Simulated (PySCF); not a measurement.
C6H5CuO, charge -1, doublet, at the geometry of the source list (the multiplicity is a formal guess); HF/STO-3G (PySCF).

Here is a job for PySCF.
```python
from pyscf import gto, scf

mol = gto.Mole()
mol.atom = '''
    Cu    0.522100    0.227600    0.871500
    C    -1.360000   -0.373000    0.030700
    C    -0.374000   -1.324200   -0.313700
    C     0.614200   -0.670100   -1.080200
    C     0.239700    0.685700   -1.210300
    C    -0.979900    0.869300   -0.524100
    H    -2.278500   -0.576500    0.554200
    H    -0.411800   -2.378500   -0.099400
    H     1.461700   -1.139400   -1.549700
    H     0.752200    1.429500   -1.796000
    H    -1.559400    1.776200   -0.497800
    O     1.973400    0.861500    3.285100
    C     1.400400    0.611800    2.329800
'''
mol.basis = 'sto-3g'
mol.charge = -1
mol.spin = 1
mol.verbose = 4
mol.build()

mf = scf.UHF(mol)
mf.kernel()
```

Task: Write the output that PySCF gives for this input, abridged.

Result: 
```
PySCF version 2.14.0

[INPUT] verbose = 4
[INPUT] num. atoms = 13
[INPUT] num. electrons = 79
[INPUT] charge = -1
[INPUT] spin (= nelec alpha-beta = 2S) = 1
[INPUT] symmetry False subgroup None
[INPUT] Mole.unit = angstrom
[INPUT] Symbol           X                Y                Z      unit          X                Y                Z       unit  Magmom
[INPUT]  1 Cu     0.522100000000   0.227600000000   0.871500000000 AA    0.986626009635   0.430101665951   1.646896317558 Bohr   0.0
[INPUT]  2 C     -1.360000000000  -0.373000000000   0.030700000000 AA   -2.570027529408  -0.704867844463   0.058014592024 Bohr   0.0
[INPUT]  3 C     -0.374000000000  -1.324200000000  -0.313700000000 AA   -0.706757570587  -2.502375334149  -0.592807085276 Bohr   0.0
[INPUT]  4 C      0.614200000000  -0.670100000000  -1.080200000000 AA    1.160669785708  -1.266305476071  -2.041282159755 Bohr   0.0
[INPUT]  5 C      0.239700000000   0.685700000000  -1.210300000000 AA    0.452967352058   1.295785203614  -2.287135528561 Bohr   0.0
[INPUT]  6 C     -0.979900000000   0.869300000000  -0.524100000000 AA   -1.851742629461   1.642738920084  -0.990405461885 Bohr   0.0
[INPUT]  7 H     -2.278500000000  -0.576500000000   0.554200000000 AA   -4.305740974821  -1.089427110812   1.047286218234 Bohr   0.0
[INPUT]  8 H     -0.411800000000  -2.378500000000  -0.099400000000 AA   -0.778189218096  -4.494713587278  -0.187838776782 Bohr   0.0
[INPUT]  9 H      1.461700000000  -1.139400000000  -1.549700000000 AA    2.762212676277  -2.153153946329  -2.928508575238 Bohr   0.0
[INPUT] 10 H      0.752200000000   1.429500000000  -1.796000000000 AA    1.421451990898   2.701363495066  -3.393948119719 Bohr   0.0
[INPUT] 11 H     -1.559400000000   1.776200000000  -0.497800000000 AA   -2.946838918647   3.356531542452  -0.940705664808 Bohr   0.0
[INPUT] 12 O      1.973400000000   0.861500000000   3.285100000000 AA    3.729185534217   1.627999056313   6.207939291809 Bohr   0.0
[INPUT] 13 C      1.400400000000   0.611800000000   2.329800000000 AA    2.646372464841   1.156134443009   4.402683925012 Bohr   0.0

nuclear repulsion = 566.937087577264
number of shells = 34
number of NR pGTOs = 174
number of NR cGTOs = 58
basis = sto-3g
ecp = {}

******** <class 'pyscf.scf.uhf.UHF'> ********
method = UHF
initial guess = minao
damping factor = 0
level_shift factor = 0
DIIS = <class 'pyscf.scf.diis.CDIIS'>
diis_start_cycle = 1
diis_space = 8
diis_damp = 0
SCF conv_tol = 1e-09
SCF conv_tol_grad = None
SCF max_cycles = 50
direct_scf = True
direct_scf_tol = 1e-13
number electrons alpha = 40  beta = 39
Set gradient conv threshold to 3.16228e-05
init E= -1921.57665934263

cycle= 1 E= -1919.18445030326  delta_E= 2.39  |g|= 2.24  |ddm|= 4.35
cycle= 2 E= -1915.8240851551  delta_E= 3.36  |g|= 2.49  |ddm|= 4.14
cycle= 3 E= -1920.14299190736  delta_E= -4.32  |g|= 1.26  |ddm|= 3.75
cycle= 4 E= -1921.0072403542  delta_E= -0.864  |g|= 0.374  |ddm|=  1.7
cycle= 5 E= -1921.11591104294  delta_E= -0.109  |g|= 0.14  |ddm|= 0.735
cycle= 6 E= -1921.15117988714  delta_E= -0.0353  |g|= 0.129  |ddm|= 0.28
cycle= 7 E= -1921.16037988442  delta_E= -0.0092  |g|= 0.132  |ddm|= 0.0645
cycle= 8 E= -1921.11049644244  delta_E= 0.0499  |g|= 0.0809  |ddm|= 0.521
cycle= 9 E= -1921.12747861378  delta_E= -0.017  |g|= 0.0534  |ddm|= 0.28
cycle= 10 E= -1921.12727410378  delta_E= 0.000205  |g|= 0.0358  |ddm|= 0.36
cycle= 11 E= -1921.12694984045  delta_E= 0.000324  |g|= 0.0198  |ddm|= 0.169
cycle= 12 E= -1921.12782991524  delta_E= -0.00088  |g|= 0.012  |ddm|= 0.0761
cycle= 13 E= -1921.129040861  delta_E= -0.00121  |g|= 0.00846  |ddm|= 0.142
cycle= 14 E= -1921.13007069961  delta_E= -0.00103  |g|= 0.0082  |ddm|= 0.153
cycle= 15 E= -1921.13133127033  delta_E= -0.00126  |g|= 0.00932  |ddm|= 0.215
cycle= 16 E= -1921.12956744605  delta_E= 0.00176  |g|= 0.0104  |ddm|= 0.281
cycle= 17 E= -1921.12968187417  delta_E= -0.000114  |g|= 0.00988  |ddm|= 0.0184
cycle= 18 E= -1921.12795175314  delta_E= 0.00173  |g|= 0.0161  |ddm|= 0.219
cycle= 19 E= -1921.13163323267  delta_E= -0.00368  |g|= 0.0167  |ddm|= 0.543
cycle= 20 E= -1921.13217292712  delta_E= -0.00054  |g|= 0.0199  |ddm|= 0.0776
cycle= 21 E= -1921.13220505908  delta_E= -3.21e-05  |g|= 0.0206  |ddm|= 0.00736
cycle= 22 E= -1921.13184546017  delta_E= 0.00036  |g|= 0.0185  |ddm|= 0.0501
cycle= 23 E= -1921.13222757148  delta_E= -0.000382  |g|= 0.0228  |ddm|= 0.0677
cycle= 24 E= -1921.13284833081  delta_E= -0.000621  |g|= 0.0266  |ddm|= 0.0821
cycle= 25 E= -1921.13226415674  delta_E= 0.000584  |g|= 0.0242  |ddm|= 0.0729
cycle= 26 E= -1921.13165544199  delta_E= 0.000609  |g|= 0.0219  |ddm|= 0.082
cycle= 27 E= -1921.12896396769  delta_E= 0.00269  |g|= 0.0188  |ddm|= 0.432
cycle= 28 E= -1921.1305054495  delta_E= -0.00154  |g|= 0.0169  |ddm|= 0.241
cycle= 29 E= -1921.13068296763  delta_E= -0.000178  |g|= 0.0165  |ddm|= 0.0288
cycle= 30 E= -1921.13094274001  delta_E= -0.00026  |g|= 0.017  |ddm|= 0.0436
cycle= 31 E= -1921.13165586082  delta_E= -0.000713  |g|= 0.0195  |ddm|= 0.114
cycle= 32 E= -1921.13171589418  delta_E= -6e-05  |g|= 0.0198  |ddm|= 0.0121
cycle= 33 E= -1921.13169656687  delta_E= 1.93e-05  |g|= 0.021  |ddm|= 0.0129
cycle= 34 E= -1921.1321092973  delta_E= -0.000413  |g|= 0.022  |ddm|= 0.0645
cycle= 35 E= -1921.1306336128  delta_E= 0.00148  |g|= 0.0169  |ddm|= 0.224
cycle= 36 E= -1921.1262360401  delta_E= 0.0044  |g|= 0.0299  |ddm|= 0.519
cycle= 37 E= -1921.13157269113  delta_E= -0.00534  |g|= 0.0198  |ddm|= 0.665
cycle= 38 E= -1921.13048413517  delta_E= 0.00109  |g|= 0.0164  |ddm|= 0.178
cycle= 39 E= -1921.1310207512  delta_E= -0.000537  |g|= 0.0169  |ddm|= 0.0879
cycle= 40 E= -1921.1309151581  delta_E= 0.000106  |g|= 0.0167  |ddm|= 0.019
cycle= 41 E= -1921.12934815478  delta_E= 0.00157  |g|= 0.0182  |ddm|= 0.252
cycle= 42 E= -1921.13097071479  delta_E= -0.00162  |g|= 0.0185  |ddm|= 0.266
cycle= 43 E= -1921.1303781061  delta_E= 0.000593  |g|= 0.0171  |ddm|= 0.101
cycle= 44 E= -1921.13185196091  delta_E= -0.00147  |g|= 0.0209  |ddm|= 0.235
cycle= 45 E= -1921.13234905438  delta_E= -0.000497  |g|= 0.0238  |ddm|= 0.0687
cycle= 46 E= -1921.13347880223  delta_E= -0.00113  |g|= 0.0341  |ddm|= 0.159
cycle= 47 E= -1921.13372609065  delta_E= -0.000247  |g|= 0.0348  |ddm|= 0.0367
cycle= 48 E= -1921.13272824432  delta_E= 0.000998  |g|= 0.0257  |ddm|= 0.131
cycle= 49 E= -1921.13181623704  delta_E= 0.000912  |g|= 0.0206  |ddm|= 0.122
cycle= 50 E= -1921.12980134112  delta_E= 0.00201  |g|= 0.0167  |ddm|= 0.329
SCF not converged.
SCF energy = -1921.12980134112 after 50 cycles  <S^2> = 0.76013083  2S+1 = 2.0101053
```

Convergence was not reached.
